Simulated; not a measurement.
Lu2+, 69 electrons, occupied as [Xe] 4f14 6p(1/2: 1, 3/2: 0) (not the ground configuration). Method: Dirac Kohn-Sham, BLYP, spin-unpolarised, spherical densities, finite nucleus; Fermi nuclear charge, rms radius 5.37 fm; computed with a radial shooting solver on a logarithmic mesh with Libxc functionals.

Normalised radial functions P(r) = r R(r) (large component), r in bohr:

```
   r/bohr * 5s1/2, o 5p1/2 (the largest magnitude, 1.09, reaches the edge; | marks zero, & curves that meet)
0.0008201                             o*
  0.00112                             o*
 0.001531                             o *
 0.002074                             o *
 0.002834                             o  *
 0.003872                             |o *
 0.005289                             |o  *
 0.007168                             |o  *
 0.009793                             | o *
  0.01338                             |  o*
  0.01813                             | * o
  0.02477                            *|    o
  0.03384                         *   |     o
  0.04586                       *     |     o
  0.06266                       *     |  o
   0.0856                           & |
   0.1169                      o      |     *
   0.1585                     o       |         *
   0.2165                           o |   *
   0.2958                    *        |       o
   0.4009               *             |            o
   0.5477                           * |  o
   0.7482               o             |                 *
    1.014     o                       |                          *
    1.385      o                      |                     *
    1.893                o            |         *
    2.586                        o    |  *
    3.504                            o*
    4.787                             &
     6.54                             &
    8.863                             &
    12.11                             &
```

5s1/2: eigenvalue -79.192 eV, 4 radial nodes at r = 0.0232, 0.0922, 0.240, 0.567 bohr, <r> = 1.17 bohr, 90 % of the charge inside 1.69 bohr. 5p1/2: eigenvalue -54.730 eV, 3 radial nodes at r = 0.0780, 0.232, 0.582 bohr, <r> = 1.30 bohr, 90 % of the charge inside 1.91 bohr.

The calculation behind this took 0.23 s (wall time) on one thread (processor not recorded).
